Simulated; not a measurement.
Results of a calculation; reference values are marked as such.
Question: All-electron atom: Md III in [Rn] 5f13. Code: a radial shooting solver on a logarithmic mesh with Libxc functionals. Model: Dirac Kohn-Sham, PBEsol, spin-unpolarised, spherical densities, finite nucleus; open shells fill j = l - 1/2 first; Fermi nuclear charge, rms radius 5.89 fm (estimated from 0.836 A^(1/3) + 0.57 fm). Some entries of the table are withheld. Estimate them.

| orbital | occ. | eigenvalue (Ry) | <r^2> (bohr^2) | <1/r> (bohr^-1) |
|---|---|---|---|---|
| 1s1/2 | 2 | -10711.23 | 0.0001991 | 146.3 |
| 2s1/2 | 2 | -2076.069 | 0.002883 | 37.88 |
| 2p1/2 | 2 | -2012.090 | 0.001935 | 37.98 |
| 2p3/2 | 4 | -1559.695 | 0.003089 | 25.41 |
| 3s1/2 | 2 | -539.7606 | 0.01875 | 13.61 |
| 3p1/2 | 2 | -509.6692 | 0.01663 | 13.55 |
| 3p3/2 | 4 | -402.9209 | 0.02265 | 10.20 |
| 3d3/2 | 4 | -355.4848 | 0.01678 | 10.11 |
| 3d5/2 | 6 | -335.1287 | 0.01835 | 9.508 |
| 4s1/2 | 2 | -145.2489 | (1) | 5.838 |
| 4p1/2 | 2 | -131.1337 | 0.08397 | 5.737 |
| 4p3/2 | 4 | -102.0198 | 0.1095 | 4.592 |
| 4d3/2 | 4 | -79.72600 | 0.1063 | 4.421 |
| 4d5/2 | 6 | -74.58658 | 0.1140 | 4.208 |
| 4f5/2 | 6 | -45.19600 | 0.1025 | 3.973 |
| 4f7/2 | 8 | -43.75964 | 0.1060 | 3.894 |
| 5s1/2 | 2 | -34.23019 | 0.3468 | 2.657 |
| 5p1/2 | 2 | -28.34127 | 0.3683 | 2.548 |
| 5p3/2 | 4 | -20.72175 | 0.4815 | 2.105 |
| 5d3/2 | 4 | -12.10284 | 0.5798 | 1.886 |
| 5d5/2 | 6 | -10.98115 | 0.6265 | 1.799 |
| 6s1/2 | 2 | -5.60925 | 1.700 | (2) |
| 6p1/2 | 2 | -3.85577 | 2.121 | 0.9721 |
| 6p3/2 | 4 | -2.70480 | 3.084 | 0.7789 |
| 5f5/2 | 6 | -1.56476 | (3) | 1.269 |
| 5f7/2 | 7 | -1.40669 | (4) | 1.225 |

Answer: 
(1) 4s1/2 <r^2> (bohr^2): 0.08534
(2) 6s1/2 <1/r> (bohr^-1): 1.096
(3) 5f5/2 <r^2> (bohr^2): 1.386
(4) 5f7/2 <r^2> (bohr^2): 1.509

Cost: the run behind this took 0.28 s of wall time on one thread (processor not recorded).
